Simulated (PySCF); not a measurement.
Series: boranes of cluster implantation. Gas-phase values, no solvent. Each species was relaxed from one start; no search for lower structures was made at this level.

The HOMO–LUMO gap from two functionals at the same geometries (B3LYP-D3(BJ)/def2-SVP), both in PySCF: PBE-D3(BJ)/def2-SVP and B3LYP-D3(BJ)/def2-SVP. B3LYP has the VWN-RPA correlation part, as in Gaussian. 

| species | PBE-D3(BJ)/def2-SVP (eV) | B3LYP-D3(BJ)/def2-SVP (eV) |
|---|---|---|
| diborane(6), B2H6 | 5.75 | 7.86 |
| decaborane(14), B10H14 | 4.00 | 5.45 |
| ortho-carborane | 6.55 | 8.28 |

Over these rows, drawn at random from the members with no instability flagged (it was tested for open shells, ions and some series alone), PBE minus B3LYP-D3(BJ): mean -1.77 eV, from -2.11 eV to -1.45 eV.
